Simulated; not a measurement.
`CC(C)(C)I` + H₂ → `CC(C)I` + CH₄ at 700 K and 1 bar (hydrogenolysis of a C–C bond).

Calculated with an electronic-structure code (gas phase, PBE0-D4/def2-TZVP geometries, no zero-point term in ΔE). CCSD(T)/CBS adds triple-zeta CCSD(T) − MP2 to the extrapolated MP2 energy (def2 sets, frozen cores). This one scheme is used for every species. Elements past krypton have def2 core potentials. For I outer-core shells are correlated without core-valence functions, which leaves a few kJ/mol of doubt a bond.

```json
{"species": "`CC(C)(C)I`", "CCSD(T)/CBS energy (Eh)": "-455.08918", "H − E (kJ/mol)": "403.2", "S (J/(mol·K))": "466.7"}
{"species": "H₂", "CCSD(T)/CBS energy (Eh)": "-1.17544", "H − E (kJ/mol)": "46.8", "S (J/(mol·K))": "155.3"}
{"species": "`CC(C)I`", "CCSD(T)/CBS energy (Eh)": "-415.82387", "H − E (kJ/mol)": "312.6", "S (J/(mol·K))": "422.9"}
{"species": "CH₄", "CCSD(T)/CBS energy (Eh)": "-40.46206", "H − E (kJ/mol)": "145.9", "S (J/(mol·K))": "224.0"}
```

H − E and S are ideal-gas, rigid-rotor, harmonic terms from PBE0-D4/def2-TZVP. For small species the MP2-based limit differs from directly extrapolated CCSD(T) by up to some mEh (0.8 for H₂); such offsets cancel only in part. 1 Eh = 2625.50 kJ/mol, R = 8.31446 J/(mol·K).

By hand: ΔE, ΔH, ΔS and ΔG.

ΔE = (-415.82387) + (-40.46206) − (-455.08918) − (-1.17544) = -0.02131 Eh = -55.9 kJ/mol. Δ(H − E) = 312.6 + 145.9 − 403.2 − 46.8 = 8.5, so ΔH = -47.4 kJ/mol. ΔS = 422.9 + 224.0 − 466.7 − 155.3 = 24.9 J/(mol·K). ΔG = -47.4 − 700 × (24.9)/1000 = -64.8 kJ/mol.

By hand: the equilibrium constant, and the temperature at which ΔG would vanish if ΔH and ΔS stayed fixed.

log₁₀ K = −ΔG/(RT ln 10) = 4.8. ΔH and −TΔS have one sign here, so there is no such temperature.

TΔS isn't small against ΔH here. A doubt of 5 kJ/mol in ΔE shifts log₁₀ K by 0.4 here. These are equilibria of isolated gas molecules and say nothing of rates. Largest T1 diagnostic: 0.009 (customary marks: 0.02 for closed shells, 0.045 for open ones).

Wall-clock times of runs on species here (2 to 14 atoms): PBE0-D4/def2-TZVP relaxation (4 runs), 0.15 to 23 s each on 2 to 4 threads, plus one NVIDIA H100 GPU for one of the runs; PBE0-D4/def2-TZVP vibrational analysis (4 runs), 0.15 s to 2.2 min each on 2 to 4 threads, plus one NVIDIA H100 GPU for one of the runs. They ran on AMD EPYC 7R13 or Arm Neoverse V2 (where recorded). Some hosts and some GPUs were shared, so the times are rough. The program was a development build.
